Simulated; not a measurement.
The numbers below are computed, except where a source is named.
Ionisation of At+, [Hg] 6p4, to At2+, [Hg] 6p3, under several functionals. Dirac Kohn-Sham, spin-unpolarised, spherical densities, finite nucleus; open shells are shared between the two j in proportion to 2j + 1; a radial shooting solver on a logarithmic mesh with Libxc functionals. Known Delta-SCF values: LDA (Slater exchange, Perdew-Zunger correlation) 19.204 eV. What does BLYP give, and what is its highest occupied eigenvalue?

Answer. 18.809 eV by Delta-SCF; the 6p3/2 eigenvalue is -13.419 eV. NIST: 17.88 eV (semi-empirical).

Beside tabulated values, note that spin-unpolarised runs miss the spin-polarisation part of the exchange energy of open shells.

Time and hardware: 14 timed runs behind this took 0.21 to 0.23 s of wall time each (median 0.22 s), on one thread of Arm Neoverse N1. The hosts were shared with other jobs, which can slow a run.
